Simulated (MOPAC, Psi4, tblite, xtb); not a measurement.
Approach curve of the dimer H3N ··· C5H5N (SMILES N and c1ccncc1), singlet. Monomers: optimised at B3LYP-D3(BJ) (def2-TZVP), held rigid. Orientation: lowest of the rigid-body minima from ten starts at GFN2-xTB. The monomers approach along the line of their centres of mass (distance R); nothing else relaxes.

GFN1-xTB (xtb); PM7, restricted, heats of formation (MOPAC); GFN2-xTB (tblite); SAPT0/jun-cc-pVDZ, frozen core (Psi4).

Interaction energies in kJ/mol; the last columns give the difference from SAPT0:

```
R / Å  GFN1-xTB     PM7  GFN2-xTB  SAPT0/jun-cc-pVDZ  GFN1-xTB − SAPT0/jun-cc-pVDZ  PM7 − SAPT0/jun-cc-pVDZ  GFN2-xTB − SAPT0/jun-cc-pVDZ
-----  --------  ------  --------  -----------------  ----------------------------  -----------------------  ----------------------------
3.83      36.23   46.60     28.62              41.08                         -4.85                     5.52                        -12.46
4.02       6.76    4.69      0.55               9.08                         -2.33                    -4.40                         -8.54
4.26      -7.54  -18.92    -10.90              -8.08                          0.53                   -10.85                         -2.82
4.45     -10.33  -25.00    -12.39             -12.68                          2.35                   -12.31                          0.29
4.64      -9.98  -25.55    -11.64             -13.59                          3.62                   -11.95                          1.96
4.87      -8.05  -23.18     -9.93             -12.49                          4.44                   -10.69                          2.57
5.13      -5.68  -19.61     -7.98             -10.34                          4.67                    -9.27                          2.36
5.42      -3.69  -16.03     -6.22              -8.03                          4.34                    -8.00                          1.81
5.96      -1.83  -11.32     -3.96              -4.94                          3.10                    -6.39                          0.98
6.64      -0.98   -7.68     -2.35              -2.82                          1.84                    -4.86                          0.48
7.64      -0.47   -4.11     -1.22              -1.42                          0.95                    -2.69                          0.20
8.98      -0.22   -0.46     -0.61              -0.69                          0.47                     0.23                          0.08
```

GFN1-xTB is furthest from SAPT0/jun-cc-pVDZ at 3.83 (-4.85 kJ/mol, below); its mean absolute difference over the points is 2.79 kJ/mol.

PM7 is furthest from SAPT0/jun-cc-pVDZ at 4.45 (-12.31 kJ/mol, below); its mean absolute difference over the points is 7.26 kJ/mol.

GFN2-xTB is furthest from SAPT0/jun-cc-pVDZ at 3.83 (-12.46 kJ/mol, below); its mean absolute difference over the points is 2.88 kJ/mol.
